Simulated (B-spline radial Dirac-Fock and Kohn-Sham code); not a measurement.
**What relativity does to the binding energies of Rf⁹⁰⁺**

System: the Rf⁹⁰⁺ ion, [Ne] 3s2 3p2 (predicted ground configuration).

Both columns are ΔSCF binding energies of the configuration average from a radial atomic solver: non-relativistic Hartree-Fock with a point nucleus, and Dirac-Fock with a finite nucleus and the Coulomb interaction alone, averaged over the two j levels with weights 2j+1.

| shell | Hartree-Fock (eV) | Dirac-Fock (eV) | shift (eV) | shift (%) |
| --- | --- | --- | --- | --- |
| 1s | 139380.3 | 167598.0 | +28217.75 | +20.25 |
| 2s | 31933.3 | 40323.6 | +8390.25 | +26.27 |
| 2p | 31344.9 | 34527.1 | +3182.12 | +10.15 |
| 3s | 13475.2 | 16115.6 | +2640.49 | +19.60 |
| 3p | 13278.4 | 14475.0 | +1196.65 | +9.01 |

Relativity binds 1s, 2s, 2p, 3s, 3p more strongly, among those listed most of all 2s in relative terms.

Values without a named source are computed, but for edge energies of neutral atoms, which are taken from tables.
